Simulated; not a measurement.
Gas-phase electronic energies from the program, PBE0-D4/def2-TZVP geometries. CBS: MP2 limit from def2 TZ/QZ plus the TZ coupled-cluster correction, frozen cores. def2 core potentials past Kr. For Sn outer-core shells are correlated without core-valence functions, which leaves a few kJ/mol of doubt a bond. One conformer a species, not always the lowest.

Consider the redistribution: `[NH2][SnH]([OH])[SiH2]F` + `BNC` → `BN[SiH2]F` + `[CH3][SnH]([NH2])[OH]`.

```
                  species  HF/CBS(def2) energy (Eh)
`[NH2][SnH]([OH])[SiH2]F`                -734.75311
                    `BNC`                -120.57482
              `BN[SiH2]F`                -470.65973
  `[CH3][SnH]([NH2])[OH]`                -384.71356
```

Problem. Work out ΔE.

Solution. ΔE = (-470.65973) + (-384.71356) − (-734.75311) − (-120.57482) = -0.04536 Eh = -1.23 eV. CCSD(T)/CBS gives -1.18 eV.

Largest T1 diagnostic among the species: 0.013.

From PBE to PBE0 (25 % exact exchange), in def2-TZVPP and without D4, ΔE moves by −0.10 eV.

Wall-clock times of runs on species here (9 to 11 atoms): PBE0-D4/def2-TZVPP single point (4 runs), 0.85 to 5.5 s each; PBE0-D4/def2-TZVP vibrational analysis (2 runs), 28 to 92 s each. They ran on 2 to 4 threads of AMD EPYC 7R13 or Arm Neoverse V2. The hosts were shared, so the times are rough. The program was a development build.
